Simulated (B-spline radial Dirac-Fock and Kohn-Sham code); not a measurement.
## Binding energies of At¹⁹⁺

System: At¹⁹⁺ in the configuration 1s2 2s2 2p6 3s2 3p6 3d10 4s2 4p6 4d10 4f14 5s2 5p4; nuclear rms radius 5.5391 fm (A = 210).

Method: relaxed Dirac-Fock hole states (ΔSCF) with Breit and QED corrections and a finite nucleus. Computed with an atomic code on a B-spline grid. No correlation. Energies are counted from the vacuum level. Subshells whose hole state is unreliable or did not converge are left out.

All terms are in eV, carry their sign (relaxation lowers the binding energy) and add up to the binding energy; ⟨r⟩ is the mean radius of the orbital in the initial state.

| subshell | −ε (Koopmans) | relaxation | Breit | self-energy | vacuum polarisation | binding energy | ⟨r⟩ (bohr) |
| --- | --- | --- | --- | --- | --- | --- | --- |
| K (1s) | 96821.4 | -87.11 | -365.27 | -249.53 | 55.87 | 96175.3 | 0.015 |
| L1 (2s) | 18062.3 | -48.39 | -43.58 | -38.75 | 8.26 | 17939.8 | 0.064 |
| L2 (2p1/2) | 17356.8 | -53.55 | -71.95 | -2.02 | 0.69 | 17230.0 | 0.052 |
| L3 (2p3/2) | 14752.4 | -48.95 | -40.70 | -3.36 | -0.27 | 14659.1 | 0.061 |
| M1 (3s) | 4801.0 | -23.57 | -8.44 | -9.07 | 1.90 | 4761.8 | 0.165 |
| M2 (3p1/2) | 4483.4 | -24.87 | -14.26 | -0.68 | 0.17 | 4443.8 | 0.156 |
| M3 (3p3/2) | 3888.5 | -22.45 | -7.53 | -0.86 | -0.08 | 3857.5 | 0.173 |
| M4 (3d3/2) | 3378.0 | -25.62 | -6.36 | 0.61 | -0.09 | 3346.5 | 0.150 |
| M5 (3d5/2) | 3253.9 | -24.78 | -4.18 | 0.29 | -0.08 | 3225.1 | 0.155 |
| N1 (4s) | 1486.6 | -6.53 | -1.97 | -2.34 | 0.49 | 1476.2 | 0.362 |
| N2 (4p1/2) | 1345.7 | -6.56 | -3.32 | -0.13 | 0.04 | 1335.7 | 0.362 |
| N4 (4d3/2) | 965.8 | -5.60 | -1.11 | 0.17 | -0.03 | 959.2 | 0.396 |
| N5 (4d5/2) | 937.1 | -5.24 | -0.61 | 0.10 | -0.03 | 931.3 | 0.406 |
| N6 (4f5/2) | 639.3 | -5.66 | -0.08 | 0.14 | -0.02 | 633.7 | 0.403 |
| N7 (4f7/2) | 632.5 | -5.47 | 0.14 | 0.11 | -0.02 | 627.2 | 0.408 |
| O1 (5s) | 587.4 | -0.67 | -0.53 | -0.61 | 0.13 | 585.7 | 0.744 |
| O2,3 (5p) | 506.3 | -0.55 | -0.54 | -0.03 | 0.00 | 505.2 | 0.826 |

For the deepest level, K (1s), the Breit terms make up -0.380 % of the binding energy, QED -0.201 % and orbital relaxation -0.091 %.

Spin-orbit splittings: 2p 2570.9 eV, 3p 586.2 eV, 3d 121.4 eV, 4d 27.91 eV, 4f 6.47 eV.

Going to the tabulated ground configuration of the next ion removes an electron from O2,3 (5p), computed at 505.2 eV. NIST lists 510 ± 30 eV as the ionisation energy of this species (theoretical), +4.82 eV from the computed value, within the stated uncertainty.
